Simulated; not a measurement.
Relaxation path of Be2Cl4 (start arrangement: three ligands on one centre, atom Be1). Method: PBE0-D3(BJ)/def2-TZVP, restricted as run.

```xyz
6

Be    -0.2871     0.0000    -0.4664
Be    -0.2871     0.0000     1.4536
Cl     1.5735     0.0000    -1.1436
Cl    -1.2174     1.6113    -1.1436
Cl    -1.2174    -1.6113    -1.1436
Cl     1.4355     0.0000     2.4436
```
Charge 0, spin multiplicity 1.

Energy above the end point at the optimiser's evaluations (trial steps that it rejected included):

| evaluation | kcal/mol |
|---|---|
| 1 | 149.39 |
| 3 | 85.90 |
| 5 | 45.60 |
| 7 | 24.63 |
| 9 | 19.37 |
| 11 | 11.67 |
| 14 | 4.61 |
| 16 | 1.60 |
| 18 | 0.10 |
| 20 | 0.01 |
| 22 | 0.01 |
| 24 | 0.00 |

Distances along the way (Å):

```tsv
evaluation	Be1–Be2	Be2–Cl4	Be2–Cl5
1	1.92	3.19	3.19
5	2.22	2.66	2.66
10	2.20	2.02	2.02
14	2.43	2.00	2.00
19	2.55	2.00	2.00
24	2.55	2.00	2.00
```

Outcome: the atoms rearrange to a network that is planar, 6 bonds (2 Be with 3 neighbours, 2 Cl with 1 neighbour, 2 Cl with 2 neighbours); minimum (D2h).
